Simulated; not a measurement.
Polarisability of the radon ion Rn2+, [Hg] 6p4, at imaginary frequency. Calculated with a radial shooting solver on a logarithmic mesh with Libxc functionals: scalar-relativistic Kohn-Sham, LDA (Slater exchange, Perdew-Wang correlation), spin-polarised, spherical densities, finite nucleus; open shells are filled with parallel spins first (spin-orbit coupling, left out, can overturn this in heavy ions); Fermi nuclear charge, rms radius 5.6915 fm. Response by self-consistent Sternheimer equations with the Hartree and adiabatic LDA kernel, the relativistic mass of each level held fixed and spin-orbit coupling left out.

w (hartree)  alpha1(iw) (bohr^3)
0.00266                    15.41
0.0143                     15.40
0.0360                     15.36
0.0697                     15.23
0.118                      14.92
0.186                      14.26
0.280                      13.06
0.413                      11.18
0.605                      8.743
0.892                      6.169
1.35                       3.949
2.12                       2.299
3.59                       1.156
6.94                      0.4389
17.5                      0.1037

Static values: alpha1 = 15.41 bohr^3 (2.283 angstrom^3; uncoupled 25.30). C6 = 132.3, triple-dipole C9 = 1438 atomic units. One-pole (London) frequency 4 C6 / (3 alpha1^2) = 0.743 hartree, against 0.901 for minus the highest occupied eigenvalue.

Time and hardware: the run behind this took 3.7 s of wall time on one thread (processor not recorded).
